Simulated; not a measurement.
The gradient vanishes at this geometry of CH2S2 (point group C2v).

```xyz
5

S      1.1149    -1.0344    -0.1232
S      1.1063     1.0446     0.1145
C     -0.3552    -0.0016     0.0014
H     -0.9371     0.1010    -0.9174
H     -0.9289    -0.1096     0.9246
```
Charge 0, spin multiplicity 1.

Question: A frequency calculation with PBE-D3(BJ)/def2-TZVP, restricted follows. What does it show?

Answer: Minimum. Harmonic wavenumbers (cm⁻¹): 508, 587, 845, 905, 909, 1012, 1401, 3041, 3137. The finite-difference Hessian keeps the D3 coordination weights fixed. Another start of this set ends 3.86 kJ/mol lower at this level (bonds 1 C–H, 2 C–S, 1 H–S; Cs).
